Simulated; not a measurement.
Species: Mc I. Configuration: [Rn] 5f14 6d10 7s2 7p3 (a chosen configuration; the ground configuration is not known). All-electron calculation, scalar-relativistic Kohn-Sham, PBE, spin-unpolarised, spherical densities, finite nucleus; Fermi nuclear charge, rms radius 6.1 fm (estimated from 0.836 A^(1/3) + 0.57 fm). Program: a radial shooting solver on a logarithmic mesh with Libxc functionals.

Unscreened Slater integrals over Kohn-Sham orbitals (cm^-1).

integral,value
"F0(7p,7p)",60517
"F2(7p,7p)",32186
"F0(7p,7s)",71634
"G1(7p,7s)",32644
"F0(7p,6d)",75452
"F2(7p,6d)",24161
"G1(7p,6d)",10229
"G3(7p,6d)",8168.2
"F0(7p,6p)",77616
"F2(7p,6p)",17016
"G0(7p,6p)",2408.1
"G2(7p,6p)",3367.1
"F0(7s,7s)",96297
"F0(7s,6d)",109040
"G2(7s,6d)",36508
"F0(7s,6p)",116280
"G1(7s,6p)",14243
"F0(6d,6d)",134840
"F2(6d,6d)",72205
"F4(6d,6d)",48757
"F0(6d,6p)",152690
"F2(6d,6p)",76520
"G1(6d,6p)",86901
"G3(6d,6p)",55079
"F0(6p,6p)",183100
"F2(6p,6p)",100500

Derived for the open shells (J is the average intra-shell exchange parameter used in DFT+U). 7p: J = F2/5 = 6437 cm^-1.

Time and hardware: the calculation behind this took 0.2 s on one thread of Arm Neoverse V2. The host was shared with other jobs.
